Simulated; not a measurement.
Program: an electronic-structure code.

input.yaml

```yaml
crystal:
  periodic: [false, false, false]
  atoms:
    - { symbol: O, position_ang: [-1.323508, 0.293968, 1.544034] }
    - { symbol: C, position_ang: [-0.107193, 0.268467, 0.821296] }
    - { symbol: C, position_ang: [0.207175, -1.141545, 0.273201] }
    - { symbol: B, position_ang: [0.910168, -0.830879, -1.094387] }
    - { symbol: Si, position_ang: [0.100874, 1.031069, -0.980247] }
    - { symbol: H, position_ang: [-1.497066, 1.218612, 1.796774] }
    - { symbol: H, position_ang: [0.759745, 0.599708, 1.448946] }
    - { symbol: H, position_ang: [-0.759961, -1.533211, -0.162292] }
    - { symbol: H, position_ang: [0.540855, -1.922534, 0.990601] }
    - { symbol: H, position_ang: [1.608129, -1.542027, -1.787202] }
    - { symbol: H, position_ang: [-1.230348, 1.180219, -1.677495] }
    - { symbol: H, position_ang: [-1.173508, 0.393968, 1.544034] }
basis:
  gaussian: { orbitals: def2-SVP }
hamiltonian:
  xc: pbe
  dispersion: d4
neb:
  order_check: false
  images: 7
  f_tol: 0.03
  max_iterations: 8
  optimiser: lbfgs
  climbing: true
  final_atoms:
    - { symbol: O, position_ang: [-2.18121406, -0.22791752, 1.38506142] }
    - { symbol: C, position_ang: [0.59113716, 0.39799214, 0.18228444] }
    - { symbol: C, position_ang: [0.85808098, -0.93196242, 0.64661998] }
    - { symbol: B, position_ang: [0.13084832, -0.61418719, -0.83844552] }
    - { symbol: Si, position_ang: [0.74625109, 1.33379619, -1.29498213] }
    - { symbol: H, position_ang: [-1.87320606, -0.13638671, 2.30513044] }
    - { symbol: H, position_ang: [-1.53394885, 0.32328974, 0.89494119] }
    - { symbol: H, position_ang: [0.11789555, -1.37782128, 1.33606087] }
    - { symbol: H, position_ang: [1.8782883, -1.36424884, 0.69025152] }
    - { symbol: H, position_ang: [-0.28212298, -1.40795154, -1.63834715] }
    - { symbol: H, position_ang: [-0.39514166, 2.23972636, -1.62588084] }
    - { symbol: H, position_ang: [2.02013421, 1.71047106, -2.00849321] }
  initial_path: idpp
```

Command:

```bash
$ dft run input.yaml --threads 2 --pin off --max-ram 3072MiB --backend cpu --events-out ev --progress --plain --runs-dir out
```

Problem. What happens when this is run, and what is wrong with the input?

Solution. The last atom was typed 0.18 Å from the first. The program accepted the input, but its numbers aren't properties of this system. The calculation hadn't finished when its time ran out.

```
WARN: NEB end point (image 0): max|allowed force component| = 2.234e3 eV/Å (the criterion of neb.relax_end_points is 1.000e-2). That is over neb.f_tol: it is no minimum, so the barrier can be far off. Relax it first
NEB end point (image 8): max|allowed force component| = 2.333e-2 eV/Å (the criterion of neb.relax_end_points is 1.000e-2)
NEB iter   1: max|band force component| = 6.114e0 eV/Å  barrier→ = 0.0000 eV  barrier← = 290.1155 eV  Δτ_max = 0.1123 Å  (567 SCF iters)
NEB iter   2: max|band force component| = 4.714e0 eV/Å  barrier→ = 0.0000 eV  barrier← = 290.1155 eV  Δτ_max = 0.2000 Å  (303 SCF iters)
NEB iter   3: max|band force component| = 1.475e1 eV/Å  barrier→ = 0.0000 eV  barrier← = 290.1155 eV  Δτ_max = 0.2000 Å  (294 SCF iters)
NEB iter   4: max|band force component| = 4.916e0 eV/Å  barrier→ = 0.0000 eV  barrier← = 290.1155 eV  Δτ_max = 0.0733 Å  (240 SCF iters)
NEB iter   5: max|band force component| = 4.044e0 eV/Å  barrier→ = 0.0000 eV  barrier← = 290.1155 eV  Δτ_max = 0.2000 Å  (232 SCF iters)
Error: SIGTERM received: run cancelled behind 490 evaluations of the mean field
```

Run time: the PBE-D4/def2-SVP path search behind this (12 atoms in its input) was stopped at its time limit after 90 s of wall time on 2 threads of Arm Neoverse V1, with a peak memory of 0.22 GiB. The host was shared, so the time is rough. The program was a development build.
